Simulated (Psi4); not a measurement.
The Psi4 input:
```
memory 2 GB

molecule {
0 2
  C    -1.24102663    0.21832096    0.05808953
  C     0.04187806   -0.52789987    0.05079988
  N     1.22703780    0.19702767   -0.12900707
  H    -2.03841948   -0.41392474    0.44464473
  H    -1.16376074    1.10673607    0.68627095
  H    -1.54178267    0.55252764   -0.94477418
  H     0.06280098   -1.52863019   -0.34799316
  H     1.22149345    1.09300043    0.34134908
  H     2.06529520   -0.33142950    0.07021572
}

set basis def2-svp
set reference uhf

energy('scf')
print_variables()
```

Task: What number of basis functions does Psi4 1.11 with HF/def2-SVP give?

Result: 72

Task: Predict the nuclear repulsion energy from HF/def2-SVP.

Result: 76.5132 Eh

Task: Predict the dipole moment from HF/def2-SVP.

Result: 0.88 D

Task: What total energy does HF/def2-SVP give?

Result: -133.5350 Eh

These values belong to the state on which the SCF converged, which isn't shown to be the lowest.
